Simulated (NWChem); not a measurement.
CH3NO2Si; SMILES O[Si@H]1N=CO1

```xyz
8

O     -0.0312    -1.8573    -0.4369
Si     0.0261    -0.4549     0.4034
N      1.1247     0.8500    -0.0770
C      0.0329     1.4965    -0.2753
O     -1.1151     0.7878    -0.0813
H      0.1283    -1.8311    -1.3860
H     -0.0930    -0.8130     1.8278
H     -0.0824     2.5519    -0.5703
```
Atoms are numbered in this order, from 1.

Structure relaxed at the PBE0/def2-SVP level.

### Question
Give the principal values of the shielding tensors (ppm) of O1, Si2, N3, C4, O5 from LDA (Slater exchange, VWN5)/pcSseg-1, GIAO (NWChem), with their diamagnetic and paramagnetic parts as GIAO splits them.

### Answer
| atom | σ11 | σ22 | σ33 | isotropic | diamagnetic | paramagnetic |
|---|---|---|---|---|---|---|
| O1 | 197.7 | 258.4 | 271.6 | 242.6 | 389.6 | -146.9 |
| Si2 | 287.6 | 304.6 | 338.0 | 310.1 | 881.8 | -571.7 |
| N3 | -200.9 | -67.4 | 139.8 | -42.9 | 322.1 | -364.9 |
| C4 | -116.5 | 25.5 | 75.0 | -5.3 | 255.2 | -260.6 |
| O5 | -82.1 | 75.5 | 138.7 | 44.0 | 394.1 | -350.1 |
